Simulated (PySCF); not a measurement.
Be(Br)(Et) (C2H5BeBr), SMILES C[CH2][Be][Br]. Atoms are numbered in the order given.

```xyz
9

Be     0.3285    -0.5337     0.0000
Br    -0.0571     1.3974     0.0000
C      0.6618    -2.1740     0.0000
C     -0.5479    -3.1314     0.0000
H      1.3061    -2.3928    -0.8754
H      1.3061    -2.3928     0.8754
H     -1.1873    -2.9824     0.8858
H     -1.1873    -2.9824    -0.8858
H     -0.2384    -4.1904     0.0000
```
Charge 0, spin multiplicity 1.

Geometry: B3LYP-D3(BJ)/def2-SVP. The structure was generated by enumeration; whether it is a known compound was not checked. Other conformers were not sampled.

Method: PBE/def2-TZVPD (PySCF).

Mulliken values depend strongly on the basis, most of all with diffuse functions as here. ESP charges are fitted to the potential on shells at 1.4 to 2.0 van der Waals radii. Atomic charges (e):

```json
[
 {"atom": "Be1", "ESP fit": "0.23", "meta-Löwdin": "1.22", "Mulliken": "-0.07", "IAO": "1.39"},
 {"atom": "Br2", "ESP fit": "-0.20", "meta-Löwdin": "-0.64", "Mulliken": "-0.13", "IAO": "-0.74"},
 {"atom": "C3", "ESP fit": "0.15", "meta-Löwdin": "-0.80", "Mulliken": "0.21", "IAO": "-0.93"},
 {"atom": "C4", "ESP fit": "-0.27", "meta-Löwdin": "-0.34", "Mulliken": "-0.96", "IAO": "-0.42"},
 {"atom": "H5", "ESP fit": "-0.04", "meta-Löwdin": "0.11", "Mulliken": "0.12", "IAO": "0.14"},
 {"atom": "H6", "ESP fit": "-0.04", "meta-Löwdin": "0.11", "Mulliken": "0.12", "IAO": "0.14"},
 {"atom": "H7", "ESP fit": "0.06", "meta-Löwdin": "0.11", "Mulliken": "0.24", "IAO": "0.14"},
 {"atom": "H8", "ESP fit": "0.06", "meta-Löwdin": "0.11", "Mulliken": "0.24", "IAO": "0.14"},
 {"atom": "H9", "ESP fit": "0.05", "meta-Löwdin": "0.11", "Mulliken": "0.21", "IAO": "0.14"}
]
```
